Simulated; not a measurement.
Reaction (ligand exchange at the Si–O bond): `CO[SiH2]F` + `OC(O)F` → `OC(F)O[SiH2]F` + CH₃OH

Program: an electronic-structure code. Geometries: PBE0-D4/def2-TZVP. ΔE: electronic, gas phase. CCSD(T)/CBS is the MP2 limit (def2-TZVPP, def2-QZVPP) plus CCSD(T) − MP2 in def2-TZVPP, frozen cores. This one scheme is used for every species. Functionals use def2-TZVPP. One conformer a species, not always the lowest.

`CO[SiH2]F`:

```xyz
9

C    -0.688   -0.588    1.036
O    -0.049   -0.736   -0.215
Si    0.697    0.453   -1.030
F    -0.358    1.509   -1.600
H    -1.700   -0.196    0.907
H    -0.747   -1.569    1.508
H    -0.130    0.085    1.698
H     1.381   -0.177   -2.173
H     1.595    1.219   -0.132
```

`OC(O)F`:

Z-matrix (Å, degrees):
```
C
O 1 1.368
F 1 1.359 2 110.7
O 1 1.380 2 113.2 3 -117.0
H 1 1.095 2 106.9 3 117.6
H 2 0.966 1 107.6 3 63.9
H 4 0.962 1 107.9 2 -60.7
```

`OC(F)O[SiH2]F`:

```xyz
10

O    -2.230   -0.126   -0.552
C    -0.890   -0.201   -0.704
F    -0.428    0.854   -1.468
O    -0.253   -0.145    0.516
Si    1.355    0.047    0.797
F     2.154   -1.123    0.069
H    -2.425    0.583    0.073
H    -0.656   -1.117   -1.252
H     1.866    1.325    0.267
H     1.506   -0.098    2.255
```

CH₃OH:

```xyz
6

C     0.167    0.123   -0.290
O    -0.070   -0.071    1.086
H     1.053    0.752   -0.376
H    -0.665    0.636   -0.789
H     0.365   -0.818   -0.817
H    -0.849   -0.622    1.186
```

```csv
level,ΔE (kJ/mol)
r2SCAN,4.4
SCS-MP2/def2-QZVPP,4.5
```

(1) What does CCSD(T)/CBS give? (Estimate.)

Largest T1 diagnostic among the species: 0.012.

Results:

(1) Computed: +3.9 kJ/mol. The listed levels differ from it by 0.5, 0.6 kJ/mol.

CCSD(T)/CBS has its own doubt, a few kJ/mol and more with outer-core shells, so smaller differences from it don't rank the levels.

Wall times of runs on species here (6 to 10 atoms): PBE0-D4/def2-TZVPP single point (4 runs), 1.2 to 3.1 s each on 2 to 4 threads; PBE0-D4/def2-TZVP relaxation (4 runs), 6 to 35 s each on 2 to 4 threads; PBE0-D4/def2-TZVP vibrational analysis (3 runs), 29 s to 2.1 min each on 2 threads; CCSD(T)/def2-QZVPP single point, 87 s on 2 threads. They ran on Arm Neoverse V1 or Intel Xeon Platinum 8488C (where recorded). Some hosts were shared with other jobs. The program was a development build.
